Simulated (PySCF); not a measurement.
# Dipole response of Hs⁶²⁺ (hassium, charge +62)

[Kr] 4d10, closed-shell 1S. Calculation: PySCF 2.14, in an even-tempered Gaussian basis (18 s from 10 bohr⁻², ratio 2.5; 14 p from 13 bohr⁻², ratio 2.5; 8 d from 13 bohr⁻², ratio 2.5; 4 f from 62 bohr⁻², ratio 2.7; 3 g from 93 bohr⁻², ratio 2.7); the spin-free X2C one-electron Hamiltonian (Gaussian nucleus). Coupled (time-dependent) response in atomic units; α is the mean over directions.

```csv
method,mean α (bohr³),C₆ (like pair),S(−4)
UHF,0.002875,0.0003803,1.394e-06
PBE0,0.002898,0.0003834,1.424e-06
```

S(−4) is the Cauchy moment in α(ω) = α(0) + S(−4) ω² + …

α(iu) at PBE0:

| u (hartree) | α(iu) (bohr³) |
| --- | --- |
| 0 | 0.002898 |
| 6.00 | 0.002848 |
| 12.0 | 0.002712 |
| 24.0 | 0.002313 |
| 36.0 | 0.001919 |
| 48.0 | 0.001601 |
| 60.0 | 0.001358 |
| 90.0 | 0.0009662 |
| 120 | 0.0007421 |
| 180 | 0.0004973 |
| 300 | 0.0002771 |

A single London oscillator, α(iu) = α/(1 + u²/ω²), gives C₆ = (3/4) ω α². Matching the computed C₆ needs ω = 4 × 0.0003834 / (3 × 0.002898²) = 60.9 hartree.

For an ion, C₆ is the dispersion term alone; charge-induced terms of lower order in 1/R come first.

Spin-orbit coupling, which splits the p, d and f shells strongly at this Z, is absent.
